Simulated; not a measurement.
Exchange energies: the exact (Fock) value of the Kohn-Sham orbitals and density-functional approximations, as 100 (|E| - |E exact|)/|E exact|, negative where the magnitude is too small. Species: Sr [Kr] 5s2; Sr+ [Kr] 5s1. Calculated with a radial shooting solver on a logarithmic mesh with Libxc functionals: non-relativistic Kohn-Sham, exchange-only PBE, spin-polarised, spherical densities, point nucleus. Every spin shell is full or empty, so the densities are truly spherical. Functionals are evaluated on that one density, not self-consistently.

functional,Sr,Sr+
exact (hartree),-101.839,-101.742
LDA,-5.42,-5.43
B88,+0.06,+0.05
revPBE,-0.24,-0.25
RPBE,-0.17,-0.18
PW91,+0.02,+0.01
SOGGA,-2.50,-2.51
G96,+0.33,+0.32
EV93,-0.07,-0.08
APBE,+0.42,+0.40
TPSS,-0.14,-0.14
TASK,-2.44,-2.41

Of two timed runs behind this, the shorter needed 0.2 s of wall time and the longer 0.21 s, on one thread (processor not recorded).
